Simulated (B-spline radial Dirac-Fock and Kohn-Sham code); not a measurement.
Binding energies of Ra⁶⁴⁺

System: radium as Ra⁶⁴⁺ in the configuration [Ar] 3d6; nuclear rms radius 5.7211 fm (A = 226).

Model: Dirac-Fock energy differences between relaxed states, corrected for Breit and QED terms. Program: a radial finite-basis atomic code. Electron correlation is not included. Energies are counted from the vacuum level.

All terms are in eV, carry their sign (relaxation lowers the binding energy) and add up to the binding energy; ⟨r⟩ is the mean radius of the orbital in the initial state.

| subshell | −ε (Koopmans) | relaxation | Gaunt | retardation | self-energy | vacuum polarisation | binding energy | ⟨r⟩ (bohr) |
| --- | --- | --- | --- | --- | --- | --- | --- | --- |
| K (1s) | 109198.7 | -49.45 | -454.10 | 43.15 | -286.15 | 67.04 | 108519.2 | 0.015 |
| L1 (2s) | 23814.2 | -15.42 | -54.97 | 4.13 | -46.02 | 10.29 | 23712.2 | 0.060 |
| L2 (2p1/2) | 23096.0 | -19.51 | -90.96 | 8.47 | -3.34 | 1.04 | 22991.7 | 0.049 |
| L3 (2p3/2) | 19986.0 | -15.64 | -58.75 | 13.32 | -4.36 | -0.28 | 19920.3 | 0.059 |
| M1 (3s) | 8900.1 | -2.24 | -12.92 | 1.16 | -11.75 | 2.59 | 8876.9 | 0.152 |
| M2 (3p1/2) | 8593.1 | -2.83 | -20.97 | 1.95 | -1.29 | 0.31 | 8570.2 | 0.142 |
| M3 (3p3/2) | 7815.0 | -2.12 | -13.64 | 3.36 | -1.40 | -0.07 | 7801.2 | 0.157 |
| M4,5 (3d) | 7296.1 | -2.97 | -8.13 | 1.30 | 0.28 | -0.08 | 7286.5 | 0.140 |

For the deepest level, K (1s), the Breit terms make up -0.379 % of the binding energy, QED -0.202 % and orbital relaxation -0.046 %.

Going to the tabulated ground configuration of the next ion removes an electron from M4,5 (3d), computed at 7286.5 eV. NIST lists 7222 ± 24 eV as the ionisation energy of this species (theoretical), -64.50 eV from the computed value. Where a p, d or f shell is open in either ion the computed value averages over both j values and all terms, while the table refers to the lowest levels; that difference holds spin-orbit splitting (largest in heavy or highly charged ions), term energies where several electrons share open shells, and correlation, and it can reach 10 % or more.
